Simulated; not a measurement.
Values are calculated unless marked as measured or tabulated.
All-electron atom: the neodymium ion Nd+ in [Xe] 4f4 6s1 (the NIST ground configuration). Code: a radial shooting solver on a logarithmic mesh with Libxc functionals. Model: scalar-relativistic Kohn-Sham, PBE, spin-polarised, spherical densities, finite nucleus; open shells are filled with parallel spins first (spin-orbit coupling, left out, can overturn this in heavy ions); Fermi nuclear charge, rms radius 4.9123 fm.

Unscreened Slater integrals over Kohn-Sham orbitals (cm^-1). They are taken over the spin-up orbitals. Empty in this configuration: 5d.

integral    value
F0(4f,4f)  191570
F2(4f,4f)   87137
F4(4f,4f)   53947
F6(4f,4f)   38612
F0(4f,6s)   64054
G3(4f,6s)  3130.9
F0(4f,5p)  133780
F2(4f,5p)   49755
G2(4f,5p)   30103
G4(4f,5p)   22349
F0(4f,5s)  149900
G3(4f,5s)   33065
F0(4f,5d)   90123
F2(4f,5d)   23534
F4(4f,5d)   11940
G1(4f,5d)   14540
G3(4f,5d)   10488
G5(4f,5d)  7694.9
F0(6s,6s)   49760
F0(6s,5p)   61548
G1(6s,5p)  4912.0
F0(6s,5s)   62557
G0(6s,5s)  2649.7
F0(6s,5d)   56119
G2(6s,5d)   18717
F0(5p,5p)  115100
F2(5p,5p)   61867
F0(5p,5s)  123470
G1(5p,5s)   82296
F0(5p,5d)   84451
F2(5p,5d)   37937
G1(5p,5d)   42564
G3(5p,5d)   26015
F0(5s,5s)  134490
F0(5s,5d)   87303
G2(5s,5d)   25433
F0(5d,5d)   70033
F2(5d,5d)   35366
F4(5d,5d)   22941

Derived for the open shells (J is the average intra-shell exchange parameter used in DFT+U). 4f: F4/F2 = 0.619, F6/F2 = 0.443, J = (286 F2 + 195 F4 + 250 F6)/6435 = 7008 cm^-1.

Time and hardware: the run behind this took 0.32 s on one thread (processor not recorded).
